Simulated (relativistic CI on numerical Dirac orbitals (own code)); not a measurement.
At I: sensitivity of the levels to the model

Base calculation: Dirac-Coulomb-Breit CI, KLI orbitals optimised for each configuration, a model potential for QED, valence Slater integrals scaled by 0.85, P86 correlation energy added to each configuration.

Configuration list (outside the closed core [Xe] 4f14 5d10): 6s²6p⁵, 6s²6p⁴6d, 6s²6p⁴7s, 6s²6p⁴8s, 6s²6p⁴7p, 6s6p⁶, 6s²6p⁴8p, 6s²6p⁴7d, 6s²6p⁴5f, 6s²6p⁴8d, 6s²6p⁴6f, 6s²6p⁴5g, 6s²6p⁴7f, 6s²6p⁴8f, 6s²6p³6d², 6s²6p²6d³, 6s²6p²6d²7s, 6s²6p²6d²8s, 6s²6p²6d²7p, 6s²6p²6d²8p. Double excitations out of closed p, d and f shells are left out; levels of such configurations are missing from the list, as are those of other unlisted configurations, and high levels can miss mixing partners. These lack a partner that the ground configuration has and come out too high: 6s²6p⁴7d, 6s²6p⁴5f, 6s²6p⁴8d, 6s²6p⁴6f, 6s²6p⁴5g.

The lowest level and the first level of each name with at least 55 % of one term (blank where a level has no safe partner in the second run):

```csv
Level,Base (cm⁻¹),Shift (cm⁻¹)
6s²6p⁵ ²P°3/2,0.0,0.0
6s²6p⁵ ²P°1/2,24051.3,-20.3
6s²6p⁴7s ⁴P5/2,44981.0,-4702.5
6s²6p⁴7s ²P3/2,47042.2,-4722.4
6s²6p⁴7p ²D°5/2,56421.9,-5733.9
6s²6p⁴7p ⁴D°7/2,56498.7,-5733.4
6s²6p⁴6d ⁴D7/2,59059.6,-5575.0
6s²6p⁴6d ²P1/2,59600.4,-5553.5
6s²6p⁴6d ⁴F9/2,59612.2,-5561.5
6s²6p⁴6d ²F7/2,60571.2,-5559.7
6s²6p⁴8s ⁴P5/2,62216.9,-6826.9
6s²6p⁴8p ²D°5/2,65808.6,-7022.0
6s²6p⁴8p ⁴D°7/2,65828.0,-7022.7
6s²6p⁴7d ⁴F9/2,67848.1,-6742.5
6s²6p⁴7d ²F7/2,68383.9,-6743.1
6s²6p⁴5f ²F°7/2,68647.9,-6784.0
6s²6p⁴5f ⁴G°11/2,68662.2,-6783.9
6s²6p⁴5f ²G°9/2,68666.1,-6784.0
6s²6p⁴5f ⁴D°1/2,68706.6,-6777.1
6s²6p⁴7s ⁴P3/2,69645.9,-4735.9
6s²6p⁴8d ²P1/2,71166.0,
6s²6p⁴8d ⁴F9/2,71240.5,-7298.2
```

Correlation outside the listed configurations is missing or only estimated: errors of thousands of cm⁻¹ between configurations and terms are usual at this charge. Rates and lifetimes follow the computed energies and can be off by large factors. The fine structure of a lone outer electron comes out too small, for d and f at times inverted, and misplaced configurations move strength between like terms.

**Question.** One thing was changed in a second run, which moved the levels as shown. Which?
A. configuration mixing switched off
B. QED terms removed
C. self-excluded LDA correlation estimate
D. Breit term removed
E. no correlation estimate

**Answer.** E. No correlation estimate. A correlation estimate moves all levels of a configuration together before mixing; mixed levels move by a weighted share.

LS names give the leading component of a level, which can be under half, so a name can repeat, a term be missing and a line seem to break the LS rules.

Run times: of two timed runs behind this, the shorter took 3.7 s of wall time and the longer 3.8 s, on one thread of Arm Neoverse V2. The hosts were shared with other jobs.
